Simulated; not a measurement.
**Si29H36 with surface Si-H replaced by Si-CH3: computed trends**

7 gas-phase species were relaxed and their properties computed with PBE0-D3(BJ)/def2-SVP // PBE-D3(BJ)/def2-SVP. The level after // gave the geometry.

Orbital energies are measured against the vacuum level. The ionisation energy is E(N − 1) − E(N) at the parent's geometry.

A: Si29H36 nanodot (65 atoms, charge 0, multiplicity 1)
B: Si29H35(CH3)1 nanodot, groups spread as far apart as possible (68 atoms, charge 0, multiplicity 1)
C: Si29H34(CH3)2 nanodot, groups spread as far apart as possible (71 atoms, charge 0, multiplicity 1)
D: Si29H32(CH3)4 nanodot, groups spread as far apart as possible (77 atoms, charge 0, multiplicity 1)
E: Si29H30(CH3)6 nanodot, groups spread as far apart as possible (83 atoms, charge 0, multiplicity 1)
F: Si29H27(CH3)9 nanodot, groups spread as far apart as possible (92 atoms, charge 0, multiplicity 1)
G: Si29H24(CH3)12 nanodot, groups spread as far apart as possible (101 atoms, charge 0, multiplicity 1)

```csv
species,HOMO (eV),LUMO (eV),HOMO–LUMO gap (eV),vertical ionisation energy (Delta-SCF) (eV),dipole moment (D)
A,-7.17,-1.82,5.35,8.06,0.00
B,-7.10,-1.78,5.32,8.00,1.00
C,-7.07,-1.75,5.32,–,–
D,-6.98,-1.68,5.30,–,0.00
E,-6.89,-1.61,5.27,7.76,1.20
F,-6.78,-1.53,5.25,7.64,1.70
G,-6.73,-1.47,5.27,7.57,0.01
```

The HOMO runs from -7.17 eV (A) to -6.73 eV (G), a spread of 0.44 eV. The LUMO runs from -1.82 eV (A) to -1.47 eV (G), a spread of 0.35 eV. The HOMO–LUMO gap runs from 5.25 eV (F) to 5.35 eV (A), a spread of 0.10 eV. The vertical ionisation energy (Delta-SCF) runs from 7.57 eV (G) to 8.06 eV (A), a spread of 0.49 eV. The dipole moment runs from 0.00 D (A) to 1.70 D (F), a spread of 1.70 D. The vertical ionisation energy (Delta-SCF) plus ε(HOMO) averages 0.87 eV, a measure of how far orbital energies of this functional are from removal energies.

PBE-D3(BJ)/def2-SVP minus the first level at the same geometries, species by species (eV):

| species | HOMO–LUMO gap | vertical ionisation energy (Delta-SCF) |
|---|---|---|
| A | -1.57 | -0.51 |
| B | -1.57 | -0.51 |
| C | -1.57 | – |
| D | -1.57 | – |
| E | -1.57 | -0.52 |
| F | -1.56 | -0.53 |
| G | -1.57 | -0.54 |

The mean shift of the HOMO–LUMO gap is -1.57 eV. The mean shift of the vertical ionisation energy (Delta-SCF) is -0.52 eV. Orbital gaps move far more with the share of exact exchange than differences of total energies do.

Derived quantity: redistribution energy (mixed species minus the weighted end members), in kcal/mol. Level 1: PBE0-D3(BJ)/def2-SVP // PBE-D3(BJ)/def2-SVP. Level 2: PBE-D3(BJ)/def2-SVP.

```csv
case,level 1,level 2
"4 of 12 monohydride sites: Si29H32(CH3)4 nanodot, groups spread as far apart as possible",-2.3,-1.9
"6 of 12 monohydride sites: Si29H30(CH3)6 nanodot, groups spread as far apart as possible",-2.2,-1.8
"9 of 12 monohydride sites: Si29H27(CH3)9 nanodot, groups spread as far apart as possible",-1.3,-1.0
"2 of 12 monohydride sites: Si29H34(CH3)2 nanodot, groups spread as far apart as possible",-1.1,-0.8
"1 of 12 monohydride sites: Si29H35(CH3)1 nanodot, groups spread as far apart as possible",-0.6,-0.4
```

At level 1 the values run from -2.3 to -0.6 kcal/mol. Level 2 differs from level 1 by 0.3 kcal/mol on average, and both put the cases in the same order.

Limits: lone species in the gas phase, one start for each with no search for lower structures at the DFT level, no frequency check at the DFT level, no zero-point, thermal or spin–orbit terms unless named.

Codes: unnamed code.
